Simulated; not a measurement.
Isolated molecules relaxed with PBE0-D4/def2-TZVP; ΔE leaves out vibrations. CCSD(T)/CBS adds triple-zeta CCSD(T) − MP2 to the extrapolated MP2 energy (def2 sets, frozen cores). This one scheme is used for every species. Functionals use def2-TZVPP. Each species was taken in one conformer, which may not be the lowest.

`CO[SiH](C)F` + `BC` → `BC[SiH](C)F` + CH₃OH  (formal exchange of groups at the Si–O bond)

CCSD(T)/CBS gives +96.2 kJ/mol.

Task: Another level gave +100.0 kJ/mol. Which?
A. PBE-D4/def2-TZVPP
B. CCSD/def2-TZVPP
C. PBE0/def2-TZVPP
D. HF/def2-TZVPP

Result: B. CCSD/def2-TZVPP 100.0, PBE-D4 85.3, PBE0 90.6, HF/def2-TZVPP 117.4 kJ/mol.

Largest T1 diagnostic among the species: 0.011.

From PBE to PBE0 (25 % exact exchange), in def2-TZVPP and without D4, ΔE moves by +3.5 kJ/mol. In def2-TZVPP, CCSD(T) changes the Hartree–Fock value by −20.3 kJ/mol (the triples alone add −2.8 kJ/mol) and MP2 changes it by −19.9 kJ/mol.

CCSD(T)/CBS has its own doubt, a few kJ/mol and more with outer-core shells, so smaller differences from it don't rank the levels.

Wall-clock times of runs on species here (6 to 13 atoms): PBE-D4/def2-TZVPP single point (4 runs), 1.4 to 3 s each; CCSD(T)/def2-TZVPP single point (4 runs), 6.5 s to 4.1 min each. They ran on 2 to 4 threads of Arm Neoverse V1 (where recorded). Some hosts were shared with other jobs. The program was a development build.
